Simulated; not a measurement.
The numbers below are computed, except where a source is named.
Species: Es4+. Configuration: [Rn] 5f7 7s2 (not the ground configuration).

Level of theory: scalar-relativistic Kohn-Sham, r2SCAN, spin-polarised, spherical densities, finite nucleus; open shells are filled with parallel spins first (spin-orbit coupling, left out, can overturn this in heavy ions); meta-GGA in the generalised Kohn-Sham scheme; Fermi nuclear charge, rms radius 5.85 fm (estimated from 0.836 A^(1/3) + 0.57 fm) (a radial shooting solver on a logarithmic mesh with Libxc functionals).

Energy parts (Ry):
total: -67588.2663
kinetic: 82146.5512
electron-nucleus: -173100.2063
Hartree: 24440.9300
exchange-correlation: -1075.5412

Orbitals (lengths in bohr, moments of r in powers of bohr; <r^-3> diverges for s and p1/2):
| orbital | occ. | eigenvalue (Ry) | <r^2> | <r^-3> |
|---|---|---|---|---|
| 1s up | 1 | -10231.15 | 0.0002114 | - |
| 1s down | 1 | -10231.15 | 0.0002114 | - |
| 2s up | 1 | -1975.775 | 0.003124 | - |
| 2s down | 1 | -1975.774 | 0.003124 | - |
| 2p up | 3 | -1596.296 | 0.002917 | 65360 |
| 2p down | 3 | -1596.294 | 0.002917 | 65360 |
| 3s up | 1 | -515.3035 | 0.02003 | - |
| 3s down | 1 | -515.1821 | 0.02003 | - |
| 3p up | 3 | -411.4294 | 0.02218 | 16350 |
| 3p down | 3 | -411.2999 | 0.02217 | 16360 |
| 3d up | 5 | -331.0236 | 0.01862 | 1684 |
| 3d down | 5 | -330.9244 | 0.01862 | 1685 |
| 4s up | 1 | -141.0140 | 0.09092 | - |
| 4s down | 1 | -140.9598 | 0.09098 | - |
| 4p up | 3 | -107.0758 | 0.1083 | 4478 |
| 4p down | 3 | -107.0435 | 0.1083 | 4472 |
| 4d up | 5 | -76.29698 | 0.1173 | 427.0 |
| 4d down | 5 | -76.25387 | 0.1173 | 426.5 |
| 4f up | 7 | -45.05367 | 0.1117 | 98.00 |
| 4f down | 7 | -44.95498 | 0.1116 | 97.91 |
| 5s up | 1 | -36.22819 | 0.3754 | - |
| 5s down | 1 | -35.89803 | 0.3722 | - |
| 5p up | 3 | -25.45006 | 0.4799 | 1131 |
| 5p down | 3 | -25.00109 | 0.4760 | 1151 |
| 5d up | 5 | -14.88728 | 0.6371 | 92.45 |
| 5d down | 5 | -14.36502 | 0.6352 | 93.85 |
| 5f up | 7 | -5.00418 | 1.140 | 13.16 |
| 5f down | 0 | -4.50724 | 1.202 | 12.86 |
| 6s up | 1 | -8.72212 | 1.636 | - |
| 6s down | 1 | -8.36214 | 1.693 | - |
| 6p up | 3 | -5.80354 | 2.364 | 226.0 |
| 6p down | 3 | -5.57368 | 2.467 | 209.8 |
| 6d up | 0 | -3.10399 | 4.264 | 12.94 |
| 6d down | 0 | -2.98652 | 4.511 | 11.91 |
| 6f up | 0 | -1.23940 | 10.95 | 1.175 |
| 6f down | 0 | -1.20383 | 11.91 | 1.148 |
| 7s up | 1 | -2.82277 | 7.496 | - |
| 7s down | 1 | -2.75793 | 7.796 | - |
| 7p up | 0 | -2.06472 | 10.40 | 51.40 |
| 7p down | 0 | -2.01896 | 10.86 | 49.25 |

The highest occupied level is 7s down at -37.524 eV. The configuration is held as typed, so some empty levels lie below it. The density falls to 0.001 e/bohr^3 at r = 4.03 bohr. The electron density at the nucleus is 1.255e+07 e/bohr^3 (large components only). The spin density at the nucleus is 3.2 e/bohr^3 (1s 0.3, 2s -3.6, 3s -63.4, 4s 81.1, 5s -227.0, 6s 193.3, 7s 22.6).

Time and hardware: the calculation behind this took 0.85 s of wall time on one thread (processor not recorded).
